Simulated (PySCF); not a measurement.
Here is a job for PySCF.
```python
from pyscf import gto, scf, dft, solvent

mol = gto.M(
    atom='''
Si   -0.00000000   -0.00000000   -0.54024550
O     0.00000000    0.00000000    0.94542963
''',
    basis='cc-pvdz',
    charge=1,
    spin=1,
    verbose=4,
)

mf = dft.UKS(mol)
mf.xc = 'pbe0'
mf = mf.PCM()
mf.with_solvent.method = 'IEF-PCM'
mf.with_solvent.eps = 32.613
mf.with_solvent.vdw_scale = 1.4
mf.kernel()
```

Question: Estimate the total energy that PBE0/cc-pVDZ, IEF-PCM(methanol) run with PySCF returns for this input.

Answer: -364.1783 Eh

Question: What is the computed HOMO energy (PBE0/cc-pVDZ, IEF-PCM(methanol))?

Answer: -13.43 eV

Question: Estimate the Mulliken (on the basis functions themselves) charges in atom order that PBE0/cc-pVDZ, IEF-PCM(methanol) returns for this input.

Answer: Si1 1.15, O2 -0.15

Question: What is the computed <S^2> (PBE0/cc-pVDZ, IEF-PCM(methanol))?

Answer: 0.759

Question: Give the number of basis functions at the level PBE0/cc-pVDZ, IEF-PCM(methanol).

Answer: 32

These values belong to the state on which the SCF converged, which isn't shown to be the lowest.
